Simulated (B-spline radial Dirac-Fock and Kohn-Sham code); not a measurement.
# Photoionisation of nobelium ions at Cr Kα (5414.7 eV)

Level of theory: a relativistic central-field model (Hartree-Slater potential of the initial state, Latter tail, multipole expansion of the photon field, Dirac-Fock thresholds); an atomic code on a B-spline grid. Cross sections in kb; a dash marks an empty subshell or a threshold above the photon energy.

```tsv
ion	configuration	total	3d3/2	4d3/2	5d5/2	5f7/2	6p3/2
No	[Rn] 5f14 7s2	366.2	106	19.3	5.41	1.46	0.649
No⁶⁺	[Rn] 5f10	366.1	106	19.3	5.56	1.27	0.926
No⁷⁺	[Rn] 5f9	366.5	106	19.3	5.62	1.20	0.995
```

Values without a named source are computed, but for edge energies of neutral atoms, which are taken from tables.
